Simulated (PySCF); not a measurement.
A GIAO shielding run with PySCF 2.14.0 with density-fitted response routines (density fitting, non-relativistic, gas phase) on SMILES C1(C(F)F)=CC(=S)CC1, C6H6F2S:

```
$ OMP_NUM_THREADS=1 python probes_run.py task.json out

{"job": {"kind": "nmr", "xc": "PBE0", "basis": "pcSseg-1"}, "charge": 0, "multiplicity": 1}
F     -2.572112     0.476408     1.112005
C     -2.030530     0.580406    -0.129438
F     -2.676421    -0.340394    -0.892678
C     -0.562789     0.297693    -0.093685
C      0.418360     1.100998    -0.533400
C      1.699661     0.479468    -0.336232
S      3.140658     1.126409    -0.732338
C      1.480127    -0.864376     0.298222
C     -0.039233    -0.989887     0.459483
H     -2.276388     1.577746    -0.524023
H      0.308219     2.075444    -0.974565
H      1.895834    -1.649022    -0.335438
H      2.005540    -0.917450     1.252894
H     -0.343418    -1.109091     1.501937
H     -0.451923    -1.836362    -0.094655
```

Hardware: 1 thread of an Intel Xeon, shared host. The job also computes population analyses, field gradients, ring-centre shieldings.

Q: How large is the calculation?

A: 76 electrons, 190 basis functions and 1005 auxiliary functions.

Q: How long does it take, and how much memory does it need?

A: 32 s of wall time, with 14 SCF cycles and 5 response iterations; peak memory 0.85 GiB. Times on a shared host scatter by some tens of per cent.
